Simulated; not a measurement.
(1) Predict a relaxed structure of the cluster Si₂C₄⁺, charge 1, doublet, at PBE-D4/def2-SVP.

Results:

(1) 
| atom | x (Å) | y (Å) | z (Å) |
| --- | --- | --- | --- |
| Si1 | -0.1446 | 2.2040 | 2.9961 |
| Si2 | 0.1524 | -2.2006 | -2.9983 |
| C3 | -0.0777 | 1.1450 | 1.5595 |
| C4 | 0.0749 | -1.1463 | -1.5588 |
| C5 | -0.0286 | 0.3920 | 0.5356 |
| C6 | 0.0236 | -0.3942 | -0.5342 |
Point group D∞h (tolerance 0.1 Å). This is one stationary point.

The structure comes from a short search, and lower isomers may exist.

Timing: a run of the PBE-D4/def2-SVP relaxation behind this (6 atoms in its input) took 16 s of wall time on 4 threads of Arm Neoverse V2. The host was shared with other jobs. The program was a development build.
